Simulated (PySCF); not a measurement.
Match the calculated data to a structure.

All candidates are C8H16.

| technique | computed result |
| --- | --- |
| Valence photoelectron | vertical ionisation energy: 8.99 eV [ΔSCF CAM-B3LYP/def2-SVPD] |
| Polarisability | 98.1 au [CAM-B3LYP/def2-SVPD] |
| Rotational structure | rotational constants A, B, C: 2.996, 1.363, 1.211 GHz [PBE0-D3(BJ)/def2-SVP] |
| Dipole | 0.47 D [CAM-B3LYP/def2-SVPD] |
| 13C NMR | chemical shifts (computed TMS as zero) by class: 152.0 (1 C), 119.7 (1 C), 54.4 (1 C), 34.6 (1 C), 31.9 (3 C), 29.7 (1 C) ppm [GIAO PBE/pcSseg-1] |
| UV, first state | lowest singlet excitation: 6.71 eV (185 nm, f = 0.161) [TDDFT CAM-B3LYP/def2-SVPD] |
| Triplet | lowest triplet excitation (Tamm–Dancoff): 4.18 eV [TDA CAM-B3LYP/def2-SVPD] |
| 1H NMR | chemical shifts (computed TMS as zero) by class: 5.29 (1 H), 4.85 (1 H), 1.87 (2 H), 1.86 (3 H), 0.95 (9 H) ppm [GIAO PBE/pcSseg-1] |

Gas-phase values; electronic properties from PySCF, density fitting. Levels stand in brackets. Isolated species at its PBE0-D3(BJ)/def2-SVP geometry (one conformer only). Each NMR value is the plain mean over a class of atoms that symmetry, rotation or inversion makes alike.

Question: Which candidate is it?
A. `C[C@H]1CC[C@H](C)CC1`
B. `C[C@@H]1CCC[C@@H](C)C1`
C. `C=C(C)CC(C)(C)C`

Answer: C. It is `C=C(C)CC(C)(C)C`. Numbering: `[CH2:1]=[C:2]([CH3:3])[CH2:4][C:5]([CH3:6])([CH3:7])[CH3:8]`. Its formula, C8H16, gives 1 degree of unsaturation: 0 rings and 1 π bond in the structure found. 8 carbons fall into 6 classes; from least to most shielded: fully substituted alkene carbon [C2] (152.0 ppm), terminal =CH2 carbon [C1] (119.7 ppm), allylic carbon [C4] (54.4 ppm), quaternary sp3 carbon [C5] (34.6 ppm), methyl carbon [C6/C7/C8] (31.9 ppm, 3 C, up to 5.8 ppm apart in this geometry), allylic carbon [C3] (29.7 ppm). Hydrogen classes from least to most shielded: 1 H on a terminal =CH2 carbon, C1 (5.29 ppm), 1 H on a terminal =CH2 carbon, C1 (4.85 ppm), 2 H on an allylic carbon, C4 (1.87 ppm), 3 H on an allylic carbon, C3 (1.86 ppm), 9 H on 3 methyl carbons, C6/C7/C8 (0.95 ppm, a mean of values up to 1.0 ppm apart in this geometry). The first electron is taken from the HOMO, whose largest Löwdin shares are 0.37 on the terminal =CH2 carbon, 0.30 on the fully substituted alkene carbon, 0.07 on an allylic carbon and 0.06 on an allylic carbon. The optimised geometry has point group C1 and is an asymmetric top.

The others, at the same levels:
- `C[C@H]1CC[C@H](C)CC1` fails: its computed lowest singlet excitation is 8.32 eV (149 nm, f = 0.000) (against 6.71 eV), vertical ionisation energy is 10.23 eV (against 8.99 eV) and lowest triplet excitation (Tamm–Dancoff) is 8.12 eV (against 4.18 eV).
- `C[C@@H]1CCC[C@@H](C)C1` fails: it has 5 carbon classes against 6; its computed 13C shifts are 45.2 (1 C), 38.0 (2 C), 31.3 (2 C), 24.5 (1 C), 22.8 (2 C) ppm, 1H shifts are 1.68 (2 H), 1.53 (2 H), 1.53 (2 H), 1.25 (2 H), 1.09 (2 H), 0.95 (6 H) ppm and lowest singlet excitation is 8.18 eV (152 nm, f = 0.001) (against 6.71 eV).

Each candidate is one conformer, not necessarily the lowest. Dipoles, sizes and rotational constants follow the conformer. The torsions of the flexible species, by atom-mapped SMILES:
- `[CH2:1]=[C:2]([CH3:3])[CH2:4][C:5]([CH3:6])([CH3:7])[CH3:8]`: C1–C2–C4–C5 -87°, C2–C4–C5–C6 66°

The conformers of `C[C@H]1CC[C@H](C)CC1` and `C[C@@H]1CCC[C@@H](C)C1` aren't listed.

Wall time of the runs with 24 atoms in the input: PBE/pcSseg-1 NMR shielding (2 runs), 47 to 62 s each; PBE0-D3(BJ)/def2-SVP geometry optimisation, 63 s; TDDFT CAM-B3LYP/def2-SVPD (3 runs), 2.8 to 11 min each. They ran on one thread (processor not recorded). This isn't a like-for-like benchmark.
